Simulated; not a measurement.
Reactions of `C=C1CC(C#N)C1`.

Gas-phase electronic energies from the program, PBE0-D4/def2-TZVP geometries. CBS: MP2 limit from def2 TZ/QZ plus the TZ coupled-cluster correction, frozen cores. This one scheme is used for every species, atoms too. Functionals use def2-TZVPP. Open shells (•) are unrestricted, without spin–orbit coupling. Spin–orbit coupling would lower the free atoms: a little for C. Each species was taken in one conformer, which may not be the lowest.

| reaction | CCSD(T)/CBS(def2) (kJ/mol) |
| --- | --- |
| `C=C1CC(C#N)C1` + H₂ → `C=C1CCC1` + `C#N` | ? |
| `C=C1CC(C#N)C1` + H₂O → `N#CO` + `C=C1CCC1` | 96 |
| `C=C1CC(C#N)C1` → 6 C• + 7 H• + N• | 6251 |
| `C=C1CC(C#N)C1` + `FBF` → `N#CB(F)F` + `C=C1CCC1` | -23 |
| `C=C1CC(C#N)C1` → `Cc1cccnc1` | -154 |

Task: Fill in the missing values. (Estimate.)

Result: Computed: `C=C1CC(C#N)C1` + H₂ → `C=C1CCC1` + `C#N`: -19.1 kJ/mol.

Largest T1 diagnostic: 0.014, for `N#CO`.

Wall-clock times of runs on species here: PBE0-D4/def2-TZVP vibrational analysis (9 runs), 0.15 s to 2.9 min each. They ran on 2 to 4 threads of AMD EPYC 7R13 or Intel Xeon Platinum 8375C (where recorded), plus one NVIDIA H100 GPU for 2 of the runs. Some shared hosts and GPUs; development build.
